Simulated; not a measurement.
Reaction (silylene formation by 1,1-elimination): `C[Si](N)(N)S` → `N[Si]N` + CH₃SH

Isolated molecules relaxed with PBE0-D4/def2-TZVP; ΔE leaves out vibrations. CBS: MP2 limit from def2 TZ/QZ plus the TZ coupled-cluster correction, frozen cores. This one scheme is used for every species. Each species was taken in one conformer, which may not be the lowest.

```json
{"species": "`C[Si](N)(N)S`", "MP2/def2-SVP energy (Eh)": "-838.38349"}
{"species": "`N[Si]N`", "MP2/def2-SVP energy (Eh)": "-400.43970"}
{"species": "CH₃SH", "MP2/def2-SVP energy (Eh)": "-437.85005"}
```

Problem. Work out ΔE.

Solution. ΔE = (-400.43970) + (-437.85005) − (-838.38349) = 0.09374 Eh = +246.1 kJ/mol. CCSD(T)/CBS gives +255.7 kJ/mol.

Largest T1 diagnostic among the species: 0.013.

From PBE to PBE0 (25 % exact exchange), in def2-TZVPP and without D4, ΔE moves by +18.2 kJ/mol. Leaving LDA and LC-ωPBE aside and taking each functional with its dispersion term where it has one, the values, not all of them listed here, spread over 47.2 kJ/mol, from BLYP-D4 to r2SCAN0-D4. LDA lies +37.0 kJ/mol from PBE without D4. At CCSD(T), def2-SVP lies −30.5 kJ/mol from the extrapolated value and def2-TZVPP −6.4 kJ/mol.

Wall-clock times of runs on species here (6 to 13 atoms): CCSD(T)/def2-SVP single point (3 runs), 0.2 to 8 s each; PBE0-D4/def2-TZVP vibrational analysis (3 runs), 7.5 s to 4.3 min each. They ran on 4 threads of Arm Neoverse V1 or Intel Xeon 6975P-C (where recorded). Some hosts were shared, so the times are rough. The program was a development build.
